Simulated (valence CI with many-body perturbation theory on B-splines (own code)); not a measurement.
Values are calculated unless marked as measured or tabulated.
# Cm65+: what the settings do

Method: configuration interaction combined with many-body perturbation theory (CI+MBPT): three valence electrons over a frozen Dirac-Fock core [Ar] 3d10, radial functions for each j: 6 s, 6 p, 5 d, 3 f, 1 g, with the one-electron correlation potential Σ1, the two-electron term Σ2, the three-electron term Σ3, Breit, model QED; selected CI, second order for the rest, scaled by the run's own slope (own B-spline code, finite nucleus).

No measured spectrum was set against this ion. As an estimate, large intervals hold to a few tenths of a per cent, small ones and those within an open d or f shell to about a per cent.

The reference run has the lowest level (4s^2 4p1/2) J=1/2 and an ionisation energy of 4884.04 eV. Its largest variational space holds 2846 state functions.

Levels are named by their leading jj configuration (3d3/2^4 stands for four electrons in 3d with j = 3/2), which in mixed levels can hold well under half, so a name can repeat and another be missing. Letters in brackets count levels of one name in rising energy.

Changed runs:
A. Breit term on → off
B. highest l in the core sums 6 → 5; cutoff of virtual states (hartree) 18432 → 7710
C. natural orbitals for correlation on → off; highest l in the core sums 6 → 7
D. size limit of the variational space 10000 → 100; second order for the rest on → off (bad on purpose)

Excitation energies of the reference run in cm⁻¹, and shifts in cm⁻¹:

| Level | Reference | A | B | C | D |
| --- | --- | --- | --- | --- | --- |
| (4s 4p1/2^2) J=1/2 | 1291160 | -26186 | +66 | -132 | +267 |
| (4s^2 4p3/2) J=3/2 | 3218890 | +34606 | -15 | -259 | +952 |
| (4s 4p1/2 4p3/2) J=3/2 [a] | 4341040 | +8898 | +51 | -812 | +448 |
| (4s 4p1/2 4p3/2) J=5/2 | 4444890 | +10756 | +50 | -544 | +730 |
| (4s 4p1/2 4p3/2) J=3/2 [b] | 4579850 | +10659 | +41 | -313 | +1335 |
| (4s 4p1/2 4p3/2) J=1/2 | 4600760 | +8838 | +51 | -300 | +552 |
| (4s^2 4d3/2) J=3/2 | 5186670 | +37873 | -189 | +84 | +1484 |
| (4s^2 4d5/2) J=5/2 | 5813880 | +49843 | -201 | -74 | +1033 |
| (4p1/2^2 4p3/2) J=3/2 | 5862480 | -15076 | +103 | -593 | +1150 |
| (4s 4p1/2 4d3/2) J=3/2 [a] | 6209400 | +12666 | -130 | -800 | +440 |
| (4s 4p1/2 4d3/2) J=5/2 | 6308160 | +14568 | -134 | -513 | +1156 |
| (4s 4p1/2 4d3/2) J=1/2 | 6460220 | +12618 | -135 | -117 | +207 |
| Ionisation energy (eV) | 4884.04 | +8.65 | -0.0016 | -0.17 | -0.11 |

Timing: 5 timed runs behind this took 18 to 22 s of wall time each (median 21 s), on one thread of Arm Neoverse V2. The hosts were shared with other jobs, which can slow a run.
